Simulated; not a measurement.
Species: Ti III. Configuration: [Ar] 3d2. Calculated with a radial shooting solver on a logarithmic mesh with Libxc functionals: scalar-relativistic Kohn-Sham, BP86, spin-unpolarised, spherical densities, point nucleus.

Local quantities along the radius. ELF = 1/(1 + alpha^2) is the electron localisation function; alpha = (tau - tau_W)/tau_unif compares the Pauli kinetic energy density with that of the uniform gas; -r V(r) is the screened charge that the Kohn-Sham potential presents (atomic units); s = |grad rho|/(2 (3 pi^2)^(1/3) rho^(4/3)) is the reduced gradient. tau is taken from the large components.

| r (bohr) | ELF | alpha | -r V(r) | s |
|---|---|---|---|---|
| 0.003309 | 1.000 | 0.01461 | 21.80 | 0.4464 |
| 0.00424 | 1.000 | 0.01521 | 21.73 | 0.4383 |
| 0.005434 | 1.000 | 0.01615 | 21.64 | 0.4348 |
| 0.006908 | 1.000 | 0.01750 | 21.53 | 0.4357 |
| 0.008852 | 1.000 | 0.01956 | 21.39 | 0.4411 |
| 0.01134 | 0.999 | 0.02266 | 21.20 | 0.4517 |
| 0.01454 | 0.999 | 0.02744 | 20.97 | 0.4682 |
| 0.01848 | 0.999 | 0.03483 | 20.68 | 0.4914 |
| 0.02368 | 0.998 | 0.04779 | 20.32 | 0.5248 |
| 0.03035 | 0.995 | 0.07162 | 19.87 | 0.5707 |
| 0.03889 | 0.986 | 0.1196 | 19.32 | 0.6322 |
| 0.04983 | 0.952 | 0.2257 | 18.66 | 0.7089 |
| 0.06335 | 0.823 | 0.4634 | 17.90 | 0.7829 |
| 0.08118 | 0.507 | 0.9862 | 16.99 | 0.7964 |
| 0.104 | 0.279 | 1.607 | 15.94 | 0.6349 |
| 0.1333 | 0.325 | 1.441 | 14.78 | 0.3776 |
| 0.1695 | 0.584 | 0.8445 | 13.60 | 0.2949 |
| 0.2172 | 0.795 | 0.5078 | 12.28 | 0.3818 |
| 0.2783 | 0.844 | 0.4300 | 10.90 | 0.5607 |
| 0.3566 | 0.703 | 0.6496 | 9.519 | 0.8109 |
| 0.4533 | 0.236 | 1.800 | 8.177 | 0.9280 |
| 0.5809 | 0.154 | 2.346 | 6.864 | 0.4071 |
| 0.7444 | 0.597 | 0.8213 | 5.763 | 0.2363 |
| 0.954 | 0.822 | 0.4646 | 4.686 | 0.4427 |
| 1.213 | 0.793 | 0.5104 | 3.821 | 0.7190 |
| 1.554 | 0.576 | 0.8574 | 3.191 | 1.127 |
| 1.991 | 0.200 | 1.999 | 2.785 | 1.765 |
| 2.552 | 0.034 | 5.338 | 2.525 | 2.751 |
| 3.244 | 0.006 | 12.71 | 2.348 | 4.400 |
| 4.157 | 0.001 | 31.99 | 2.215 | 8.359 |
| 5.327 | 0.000 | 110.1 | 2.211 | 19.77 |

On this mesh the ELF has minima near r = 0.12, 0.52 bohr, which separate the shells, and maxima near 0.28 (0.84), 1.1 (0.83).

Run time: the calculation behind this took 0.08 s of wall time on one thread (processor not recorded).
